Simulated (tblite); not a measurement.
Species: C6H12BClSi.
Numbering: `[CH3:1][B:2]([CH3:3])[C@H:4]1[CH:5]=[C:6]1[SiH2:7][CH2:8][Cl:9]` (hydrogens: H10, H11, H12 on C1; H13, H14, H15 on C3; H16 on C4; H17 on C5; H18, H19 on Si7; H20, H21 on C8)

Computed with GFN2-xTB (tblite), gas phase: L-BFGS steps from a force-field or distance-geometry start until the largest atomic force falls under 0.01 eV/Å.

Step 85: E = -717.3949 eV
```
atom  x, y, z in Å  |  force x, y, z in eV/Å
C1     -2.2509   -0.8635   -0.5829   -0.066  -0.070   0.013
B2     -1.6330    0.2598    0.3390   -0.095   0.118   0.014
C3     -2.3021    1.6911    0.4494   -0.030   0.036   0.018
C4     -0.3604   -0.0699    1.1417   -0.041  -0.082  -0.123
C5      0.1343   -1.4906    1.3102   -0.006  -0.011   0.024
C6      0.7665   -0.8407    0.3866   -0.011  -0.040   0.023
Si7     1.9849   -0.5031   -0.9581   -0.028  -0.001   0.092
C8      3.3308    0.5306   -0.0710    0.045   0.016  -0.073
Cl9     4.1832   -0.5032    1.1097    0.002   0.030   0.010
H10    -1.4990   -1.5499   -0.9702    0.009   0.050  -0.046
H11    -2.9180   -1.4734    0.0287   -0.034   0.008   0.007
H12    -2.8477   -0.5023   -1.4163    0.026   0.056   0.003
H13    -3.3583    1.6086    0.7102    0.059   0.025  -0.016
H14    -1.8321    2.3568    1.1775   -0.054  -0.158  -0.088
H15    -2.2744    2.2020   -0.5150   -0.004  -0.060   0.051
H16    -0.0160    0.6502    1.8805    0.120  -0.004   0.118
H17    -0.0195   -2.3855    1.8626   -0.019   0.075   0.036
H18     1.3785    0.3673   -1.9691    0.002  -0.025  -0.064
H19     2.5305   -1.7532   -1.4910    0.030   0.072   0.004
H20     4.0831    0.9177   -0.7512    0.077   0.008  -0.017
H21     2.9108    1.3684    0.4831    0.020  -0.044   0.014
```

Step 86: E = -717.4001 eV
```
atom  x, y, z in Å  |  force x, y, z in eV/Å
C1     -2.2419   -0.8481   -0.6007   -0.062  -0.028  -0.026
B2     -1.6351    0.2665    0.3350   -0.016   0.049   0.102
C3     -2.3185    1.6846    0.4640   -0.001   0.045  -0.037
C4     -0.3676   -0.0660    1.1469    0.035  -0.040   0.008
C5      0.1321   -1.4843    1.3246   -0.092  -0.074  -0.006
C6      0.7676   -0.8355    0.4024   -0.016  -0.040   0.052
Si7     1.9887   -0.5191   -0.9439   -0.043   0.016   0.070
C8      3.3408    0.5265   -0.0843    0.020   0.057  -0.107
Cl9     4.2174   -0.4817    1.0965    0.009   0.017   0.037
H10    -1.4870   -1.5238   -0.9946    0.050  -0.023  -0.034
H11    -2.9137   -1.4607   -0.0003   -0.042  -0.047   0.027
H12    -2.8320   -0.4796   -1.4337   -0.018   0.088  -0.035
H13    -3.3739    1.5831    0.7114   -0.008   0.042   0.020
H14    -1.8592    2.3411    1.2040   -0.052  -0.105  -0.050
H15    -2.2889    2.2076   -0.4930   -0.004  -0.026   0.031
H16    -0.0287    0.6441    1.9040    0.060  -0.019  -0.021
H17    -0.0345   -2.3792    1.8760    0.010   0.113   0.009
H18     1.3887    0.3390   -1.9709   -0.001  -0.039  -0.050
H19     2.5335   -1.7764   -1.4580    0.030   0.054  -0.004
H20     4.0766    0.9025   -0.7877    0.114   0.023  -0.018
H21     2.9268    1.3762    0.4567    0.028  -0.062   0.032
```

Q: Estimate the geometry and energy of step 87. (The exact step hangs on the optimiser's Hessian estimate; all steps are aligned on step 86, rigid shifts and turns removed.)

A: E = -717.4029 eV, largest force 0.124 eV/Å
```
atom  x, y, z in Å  |  force x, y, z in eV/Å
C1     -2.2202   -0.8322   -0.6265   -0.035  -0.001   0.016
B2     -1.6310    0.2760    0.3352   -0.027  -0.043   0.074
C3     -2.3343    1.6820    0.4815   -0.039  -0.005   0.001
C4     -0.3701   -0.0591    1.1567    0.049  -0.028   0.063
C5      0.1246   -1.4780    1.3446   -0.102  -0.061  -0.035
C6      0.7693   -0.8351    0.4251   -0.018  -0.020   0.039
Si7     1.9843   -0.5404   -0.9307   -0.020   0.033   0.037
C8      3.3432    0.5236   -0.1032    0.034   0.029  -0.111
Cl9     4.2442   -0.4616    1.0826   -0.019   0.048   0.003
H10    -1.4543   -1.4959   -1.0241    0.007  -0.005   0.008
H11    -2.8990   -1.4568   -0.0422    0.017  -0.012  -0.030
H12    -2.7992   -0.4518   -1.4628   -0.019   0.075  -0.007
H13    -3.3910    1.5546    0.7180    0.038   0.072  -0.003
H14    -1.8929    2.3297    1.2394   -0.051  -0.092  -0.054
H15    -2.3018    2.2208   -0.4651   -0.021  -0.002   0.014
H16    -0.0356    0.6467    1.9222    0.038  -0.021  -0.077
H17    -0.0463   -2.3686    1.8990   -0.003   0.074   0.036
H18     1.3823    0.3007   -1.9733    0.005  -0.059  -0.022
H19     2.5226   -1.8084   -1.4278    0.027   0.067   0.003
H20     4.0672    0.8918   -0.8245    0.089   0.018   0.018
H21     2.9292    1.3787    0.4300    0.050  -0.068   0.028
```

The energy changes by -0.0028 eV. The first-order estimate −F·Δx gives -0.0043 eV and the mean of the old and new forces, exact on a quadratic surface, -0.0028 eV. The step makes an angle of 86° with the force vector and moves no atom by more than 0.052 Å.

What follows is the cost of the whole relaxation. Hardware: Arm Neoverse N1, one thread, shared host with 64 logical CPUs at a one-minute load of 60. Cost: 2.9 s of wall time.
